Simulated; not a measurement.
`C[SiH]1[SiH2]CS1`, 13 atoms. The species carries charge 0 and has multiplicity 1. All runs use 4 threads of an Intel Xeon 6975P-C on a shared host. Correlated methods freeze the cores.

Q: Give the basis size and wall time and peak host memory of each of these runs. direct RPA on PBE orbitals/def2-TZVPP energy; RKS CAM-B3LYP-D4/def2-TZVPP energy; RKS PBE0-D4/def2-TZVP relaxation (6 steps); RHF-CCSD(T)/def2-SVP energy; RKS LC-ωPBE/def2-TZVPP energy; RKS PBE0-D4/def2-TZVP frequencies; RKS PBE-QIDH (frozen core)/def2-TZVPP energy; RKS PBE0-D4/def2-SVP energy; RKS PBE0-D4/def2-QZVPP energy; RHF-CCSD(T)/def2-TZVPP energy; RKS PBE0-D4/def2-TZVPP energy; RKS ωB97M-V/def2-SVP energy. (Estimate.)

A: the program gave: Other jobs shared the machine, so times are rough.

```tsv
level	job	functions	wall time	peak host memory (GiB)
RKS PBE0-D4/def2-SVP	energy	122	0.9 s	0.54
RKS ωB97M-V/def2-SVP	energy	122	2.8 s	0.54
RKS LC-ωPBE/def2-TZVPP	energy	300	3.4 s	0.73
RKS PBE0-D4/def2-TZVPP	energy	300	4.1 s	0.99
RHF-CCSD(T)/def2-SVP	energy	122	4.4 s	0.72
RKS CAM-B3LYP-D4/def2-TZVPP	energy	300	4.7 s	1.1
direct RPA on PBE orbitals/def2-TZVPP	energy	300	6.5 s	0.85
RKS PBE-QIDH (frozen core)/def2-TZVPP	energy	300	7 s	0.92
RKS PBE0-D4/def2-QZVPP	energy	564	10 s	2.7
RKS PBE0-D4/def2-TZVP	relaxation (6 steps)	221	25 s	0.73
RKS PBE0-D4/def2-TZVP	frequencies	221	2.7 min	0.72
RHF-CCSD(T)/def2-TZVPP	energy	300	3.5 min	3.6
```

LC-ωPBE has ω = 0.4 bohr⁻¹.
